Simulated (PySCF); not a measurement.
`C#[N+][B@H-](Br)C#N`. The calculation used PySCF, PBE0-D3(BJ)/def2-SVP geometry optimisation, gas phase.

```
atom  x, y, z in Å
C1     1.9365   -0.2780   -0.3827
N2     0.8610   -0.1753   -0.0055
B3    -0.6004   -0.0735    0.5258
Br4   -1.2925   -1.9500    0.5448
C5    -1.3706    0.8732   -0.4615
N6    -1.9325    1.5879   -1.1808
H7     2.9529   -0.3859   -0.7381
H8    -0.4995    0.3822    1.6453
```

Which two atoms are farthest apart?

N6···H7, 5.29 Å; the next longest distance is 4.70 Å.

Work out the bond lengths C1≡N2, C1–H7, B3–C5, B3–H8 in bohr.

For C1≡N2 the difference vector is (-1.0755, 0.1027, 0.3772) Å, of length 1.1443 Å. 1 bohr = 0.529177 Å. C1≡N2 2.163; C1–H7 2.045; B3–C5 2.966; B3–H8 2.292 bohr.

What are the angles C1–N2–B3, Br4–B3–C5, N2–B3–C5, N2–B3–H8?

From the scalar product of the two bond vectors; for C1–N2–B3 it is -1.7826 Å² over 1.1443 × 1.5583 Å², cos θ = -0.999636. C1–N2–B3 178.5°; Br4–B3–C5 113.7°; N2–B3–C5 106.6°; N2–B3–H8 105.1°.

What is the repulsion energy of the bare nuclei, Σ ZA·ZB/RAB?

316.03 Eh over 28 pairs, with full nuclear charges and distances in bohr; the largest single term is 46.30 Eh (B3 with Br4).

How far apart are these pairs, which share no bond: C1···H8, N2···C5, N2···H7, B3···H7, Br4···H8?

C1···H8 3.238 Å (3 bonds apart); N2···C5 2.507 Å (2 bonds apart); N2···H7 2.226 Å (2 bonds apart); B3···H7 3.784 Å (3 bonds apart); Br4···H8 2.698 Å (2 bonds apart).

How far are the heavy atoms from their best plane (unweighted least squares)?

0.301 Å rms; C1 0.23, N2 0.11, B3 0.57, Br4 0.29, C5 0.09, N6 0.25 Å (magnitudes).

Where is the centre of mass (commonest isotopes), and what is the radius of gyration?

Mass 143.949 u; centre at (-0.794, -0.888, 0.159) Å; Rg = √(Σ m r²/M) = 1.801 Å. As Ia + Ib + Ic = 2 Σ m r², the three principal moments sum to 934.0 u·Å².

Write the matrix of distances between heavy atoms (Å, lower triangle).

```
C1    0.000
N2    1.144  0.000
B3    2.702  1.558  0.000
Br4   3.753  2.844  2.000  0.000
C5    3.503  2.507  1.570  2.998  0.000
N6    4.369  3.506  2.729  3.988  1.159  0.000
```

Whether it is a minimum is left open (no frequencies).

Hardware: one thread of an Arm Neoverse V2, shared host with 32 logical CPUs at a one-minute load of 17. Cost: 32 s of wall time, 0.45 GiB resident at most. That covers the optimisation of the geometry.
